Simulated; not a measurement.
Coulomb parameter of the 5d shell of neutral hafnium in the model configuration [Xe] 4f14 5d0.5 6s2 6p1.5, as a second difference U = [E(n + 0.5) + E(n - 0.5) - 2 E(n)] / (0.5)^2 with all orbitals relaxed. "Bare": the charge of the atom changes with n. "Screened": the 6p shell takes up the change at fixed total charge, which measures U(5d,5d) + U(6p,6p) - 2 U(5d,6p). Method: Dirac Kohn-Sham, PBE, spin-unpolarised, spherical densities, point nucleus; open shells are shared between the two j in proportion to 2j + 1; computed with a radial shooting solver on a logarithmic mesh with Libxc functionals. Estimate both.

Answer. U(bare) = 7.694 eV, U(screened by 6p) = 1.613 eV. The step up makes a negative ion, whose loosely bound charge lowers the bare value.

Timing: 5 timed runs behind this took 0.14 to 0.17 s of wall time each (median 0.17 s), on one thread (processor not recorded).
